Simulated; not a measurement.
# CH4Br2Si: structure from calculated spectroscopic constants

These gas-phase data were calculated for one isomer of CH4Br2Si at PBE0-D3(BJ)/def2-SVP (harmonic, unscaled wavenumbers; equilibrium rotational constants with average atomic masses):

```
rotational constants            : 14.48, 0.4828, 0.4713 GHz
all wavenumbers above 1500 cm⁻¹ : 3200, 3118, 2281, 2269
dipole moment                   : 0.49 D (PBE0/def2-TZVPD)
```

Candidates:

(1) `C[SiH](Br)Br`, a singlet
(2) `BrC[SiH2]Br`, a singlet

Q: Which candidate do the data belong to?

A: Candidate (2). 2 modes lie between 2000 and 2380 cm⁻¹, one for each Si–H bond, while (1) has 1.

The same quantities for all candidates:

```
     rotational constants (GHz)  wavenumbers above 1500 cm⁻¹  dipole (D)  E above the lowest, PBE0-D3(BJ)/def2-SVP (kcal/mol)
(1)       3.397, 0.9275, 0.7631       3182, 3174, 3062, 2273        2.01                                                  0.0
(2)       14.48, 0.4828, 0.4713       3200, 3118, 2281, 2269        0.49                                                 38.6
```

Harmonic stretches to hydrogen usually lie a few per cent above observed fundamentals. Each candidate is one conformer. Programs: an electronic-structure code.

Time and hardware: 6 timed runs behind this (inputs of 8 atoms) took 13 s to 1.9 min of wall time each (median 17 s), on 2 threads of Arm Neoverse V2. Launch command: `dft run input.yaml --threads 2 --pin off --max-ram 4350MiB --events-out events.jsonl --progress --plain --runs-dir runs`. The hosts were shared, so the times are rough. The program was a development build.
